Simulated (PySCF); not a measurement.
An unknown is described by computed data only.

Formula: C7H16BOP.

- 1H NMR: chemical shifts (computed TMS as zero) by class: 5.73 (1 H), 3.84 (3 H), 1.13 (3 H), 1.08 (9 H) ppm [GIAO KT3/pcSseg-1]
- Dipole: 4.72 D [KT3/pcSseg-1]
- Rotational structure: rotational constants A, B, C: 1.530, 0.847, 0.774 GHz [PBE0-D3(BJ)/def2-SVP]
- 13C NMR: chemical shifts (computed TMS as zero) by class: 147.0 (1 C), 77.5 (1 C), 60.5 (1 C), 37.0 (1 C), 28.0 (3 C) ppm [GIAO KT3/pcSseg-1]
- NMR, other nuclei: isotropic shieldings of nuclei other than C and H, by class: 147 (1 B), 211 (1 O), 389 (1 P) ppm [GIAO KT3/pcSseg-1]

Electronic properties: PySCF, gas phase, density fitting. Levels stand in brackets. NMR shifts are as computed; neighbouring signals can stand in another order in a measured spectrum. Isolated species at its PBE0-D3(BJ)/def2-SVP geometry (one conformer only). NMR classes are plain means over equivalent atoms (diastereotopic ones count apart unless rotation or inversion swaps them), as if these changed places fast.

Task: Propose a structure and show how it fits.

Result: Numbering: `[BH3-:1][P@+:2]1([C:3]([CH3:4])([CH3:5])[CH3:6])[CH:7]=[C:8]1[O:9][CH3:10]`. 7 carbons fall into 5 classes; from least to most shielded: vinylic carbon bearing oxygen [C8] (147.0 ppm), alkene CH carbon [C7] (77.5 ppm), methoxy carbon [C10] (60.5 ppm), chain sp3 carbon bound to phosphorus [C3] (37.0 ppm), methyl carbon [C4/C5/C6] (28.0 ppm, 3 C, up to 5.5 ppm apart in this geometry). Hydrogen classes from least to most shielded: 1 H on an alkene CH carbon, C7 (5.73 ppm), 3 H on a methoxy carbon, C10 (3.84 ppm), 3 H on a four-coordinate boron, B1 (1.13 ppm, a mean of values up to 1.0 ppm apart in this geometry), 9 H on 3 methyl carbons, C4/C5/C6 (1.08 ppm, a mean of values up to 1.3 ppm apart in this geometry). The other shieldings belong to: 147 ppm, four-coordinate boron [B1]; 211 ppm, ether oxygen [O9]; 389 ppm, phosphorus bonded to B and 3 C [P2]. The optimised geometry has point group C1 and is an asymmetric top. Structure: `[BH3-][P@+]1(C(C)(C)C)C=C1OC`. Computed isomers that give other values at the same levels: `[BH3-][P@@H+](COC)C1=CCCC1` (rotational constant A: 1.398 GHz; this holds for the one conformer computed). The assignments are read from this structure; whether some other isomer fits the data as well wasn't checked. The mirror image fits equally.

Shape of the structure used: `[BH3-:1][P@+:2]1([C:3]([CH3:4])([CH3:5])[CH3:6])[CH:7]=[C:8]1[O:9][CH3:10]`: B1–P2–C3–C4 -66°, C7–C8–O9–C10 -176°.

Wall-clock times with 26 atoms in the input: KT3/pcSseg-1 NMR shielding, 2.4 min; PBE0-D3(BJ)/def2-SVP geometry optimisation (2 runs), 5.1 to 9.2 min each. They ran on one thread of Arm Neoverse N1 or Arm Neoverse V2. Each time covers all that its run computed. The hosts were shared with other jobs.
